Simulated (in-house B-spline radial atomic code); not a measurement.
Sg+: [Kr] 4d10 4f14 5s2 (5p1/2)1 (5p3/2)4 5d10 5f14 6s2 6p6 6d4 7s2 (with a hole in an inner shell)

All numbers are computed (Dirac-Kohn-Sham relativistic LDA, spherical fractional occupations; Fermi nucleus of rms radius 5.96664 fm) with a radial B-spline atomic code at the basis-set limit, not measured.

Screening seen three ways: the hydrogenic charge with the same mean radius, Z_r = [3n² - l(l+1)]/(2<r>), the one with the same energy, Z_e = n√(-2ε), and Slater's rules. Values are occupation-weighted means over j. An effective charge above Z reflects the relativistic contraction of the inner shells.

```csv
shell,electrons,ε (eV),<r> (bohr),Z_r,Z_e,Slater
1s,2,-163720,0.01095,137.03,109.69,105.70
2s,2,-32434,0.04496,133.44,97.65,101.85
2p,6,-26289,0.04365,114.56,87.91,101.85
3s,2,-8572.4,0.1181,114.27,75.30,94.75
3p,6,-6883.9,0.1243,100.52,67.48,94.75
3d,10,-5366.8,0.1161,90.42,59.58,84.85
4s,2,-2381.6,0.2538,94.56,52.92,78.25
4p,6,-1822.8,0.2769,83.05,46.30,78.25
4d,10,-1265.3,0.2892,72.62,38.57,66.85
4f,14,-778.01,0.2768,65.04,30.25,55.45
5s,2,-592.95,0.5066,74.02,33.01,48.70
5p,5,-386.02,0.5836,62.55,26.63,48.70
5d,10,-210.82,0.6584,52.40,19.68,35.85
6s,2,-103.55,1.073,50.33,16.55,17.20
6p,6,-55.849,1.328,39.90,12.16,17.20
5f,14,-46.311,0.8388,37.56,9.22,24.45
7s,2,-14.913,2.73,26.92,7.33,4.45
6d,4,-13.436,2.058,24.78,5.96,5.95
```

The least bound orbital is 6d5/2 at -12.7 eV, while the most diffuse is 7s1/2 (<r> = 2.73 bohr against 2.115 bohr): energy order and size order differ. The part-filled 5p shell lies below the filled 7s shell in orbital energy.

For the 1s electron the small component carries 17.7 % of the norm, the zero-frequency Breit interaction raises the level by 842 eV, self-energy by 636.5 eV, and vacuum polarisation lowers it by 200.2 eV.

Cost: the calculation behind this took 1.9 s on one thread (processor not recorded).
